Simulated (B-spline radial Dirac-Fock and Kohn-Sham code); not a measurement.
**Energy-loss ionisation edge M3 (3p3/2) of Hs**

System: neutral hassium, configuration 1s2 2s2 2p6 3s2 3p6 3d10 4s2 4p6 4d10 4f14 5s2 5p6 5d10 5f14 6s2 6p6 6d6 7s2 (predicted ground configuration). Method: the first Born approximation with generalised oscillator strengths from a Dirac-Hartree-Slater potential (longitudinal and transverse terms; continuum final states only, so no white lines or fine structure). Computed with a radial B-spline solver. The edge is taken at 6679.2 eV (orbital energy of the model).

Edge shape dσ/dE in barn per eV:

```tsv
E − edge (eV)	60 kV, 10 mrad	120 kV, 5 mrad	200 kV, 10 mrad
1	0.00145	0.000833	0.00582
3	0.00158	0.000908	0.00636
6	0.00171	0.000983	0.00688
10	0.00184	0.00105	0.00737
15	0.00197	0.00112	0.00779
20	0.00204	0.00115	0.00802
30	0.00207	0.00116	0.00807
40	0.00204	0.00114	0.00794
50	0.00202	0.00113	0.00781
65	0.00200	0.00111	0.00771
80	0.00199	0.00110	0.00766
100	0.00196	0.00109	0.00757
125	0.00193	0.00107	0.00743
150	0.00189	0.00105	0.00729
200	0.00183	0.00102	0.00707
250	0.00176	0.000981	0.00683
300	0.00171	0.000949	0.00661
```

For the first setting the maximum lies 30 eV above the edge. The intensity 300 eV above the edge is 82 % of the maximum.
